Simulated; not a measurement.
# Telling isomers of BFH3N2 apart by their spectra

These gas-phase data were calculated for one isomer of BFH3N2 at r2SCAN-D4/def2-SVP (harmonic, unscaled wavenumbers; equilibrium rotational constants with average atomic masses):

| Item | Value |
| --- | --- |
| rotational constants | 50.24, 4.203, 3.879 GHz |
| all wavenumbers above 1500 cm⁻¹ | 3462, 3411, 2691, 1586 |
| dipole moment | 2.34 D (PBE0/def2-TZVPD) |

Candidates:

(1) `[NH]B(N)F`, a doublet
(2) `[NH]NBF`, a doublet

Question: Which structure fits?

Answer: Candidate (2). The band at 2691 cm⁻¹ lies where the B–H stretch is expected; (1) has no mode between 2350 and 2900 cm⁻¹.

The same quantities for all candidates:

```
     rotational constants (GHz)  wavenumbers above 1500 cm⁻¹  dipole (D)  E above the lowest, r2SCAN-D4/def2-SVP (kcal/mol)
(1)         9.811, 9.398, 4.837       3733, 3617, 3491, 1581        1.94                                                0.0
(2)         50.24, 4.203, 3.879       3462, 3411, 2691, 1586        2.34                                               31.6
```

Harmonic stretches to hydrogen usually lie a few per cent above observed fundamentals. Each candidate is one conformer. Open shells are spin-unrestricted. Programs: an electronic-structure code.

Time and hardware: 6 timed runs behind this (inputs of 7 atoms) took 4.5 to 59 s of wall time each (median 33 s), on one thread of Intel Xeon 6975P-C (Granite Rapids). Launch command: `dft run input.yaml --threads 1 --pin off --max-ram 2610MiB --events-out events.jsonl --progress --plain --runs-dir runs`. The hosts were shared, and the program was a development build.
